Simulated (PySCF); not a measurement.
CClF3, SMILES FC(F)(F)Cl. Heavy atoms are numbered as in [F:1][C:2]([F:3])([F:4])[Cl:5].

The structure is a stationary point at B3LYP-D3(BJ)/def2-SVP.

These are PySCF with PBE/def2-TZVP values and carry that method's errors.

ESP charges are fitted to the potential on shells at 1.4 to 2.0 van der Waals radii. Atomic charges (e), one atom of each kind:

| atom | ESP fit | meta-Löwdin | Löwdin | IAO |
|---|---|---|---|---|
| F1 | -0.05 | -0.23 | 0.23 | -0.24 |
| C2 | 0.16 | 0.73 | -1.06 | 0.75 |
| Cl5 | -0.02 | -0.05 | 0.37 | -0.04 |

Question: Give the Mayer and Wiberg (Löwdin basis) orders of the bonds. (An estimate is asked for; the answer gives what the named calculation found.)

Answer: 
```tsv
bond	Mayer	Wiberg
F1–C2	1.20	1.86
C2–F3	1.20	1.86
C2–F4	1.20	1.86
C2–Cl5	1.19	1.70
```
